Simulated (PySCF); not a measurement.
**Substituent effects on chemical shifts**

Parent skeleton `[CH3:1][SiH:2]([OH:3])[SH:4]`; one hydrogen on atom 2 is replaced by X. Hydrogens on one atom are averaged.

Theoretical values (PySCF 2.14.0 with density-fitted response routines): structure optimised with GFN2-xTB, GIAO PBE0/pcSseg-1 shieldings. No solvent, rapidly exchanging positions averaged, relativity neglected, single conformer.

Scale: ¹³C (σ = 186.93 ppm) and ²⁹Si (σ = 349.16 ppm) and ¹H (σ = 31.72 ppm) against TMS; ¹⁷O (σ = 336.08 ppm) vs H2O; ³³S (σ = 503.73 ppm) against CS2 (reference shieldings calculated alike).

**Question.** Order these by the shift of S4, most shielded first.
A. X = SCH3
B. X = COOH
C. X = OCOCH3
D. X = CH3
E. X = OCH3
F. X = OC2H5

**Answer.** D (-220.6 ppm), B (-215.5 ppm), C (-208.6 ppm), F (-201.7 ppm), A (-197.9 ppm), E (-195.4 ppm).

**Question.** Order these by the shift of H(C1), most shielded first.
A. X = OCH3
B. X = SCH3
C. X = isopropenyl

**Answer.** A (0.25 ppm), C (0.40 ppm), B (0.56 ppm).

**Question.** Order these by the shift of H(S4), most shielded first.
A. X = SCH3
B. X = OC2H5
C. X = OCH3
D. X = isopropenyl

**Answer.** C (0.28 ppm), D (0.47 ppm), A (0.64 ppm), B (0.77 ppm).

Experimental scales use liquid or dissolved standards, which lie at an offset from isolated H2O (liquid H2O: subtract about 36 ppm).

Time and hardware: 9 timed runs behind this (PBE0/pcSseg-1 NMR shielding; inputs of 11 to 17 atoms) needed 21 to 64 s of wall time each (median 39 s), on one thread of Arm Neoverse N1 or Intel Xeon at 2.5 GHz. The hosts were shared, so the times are rough.
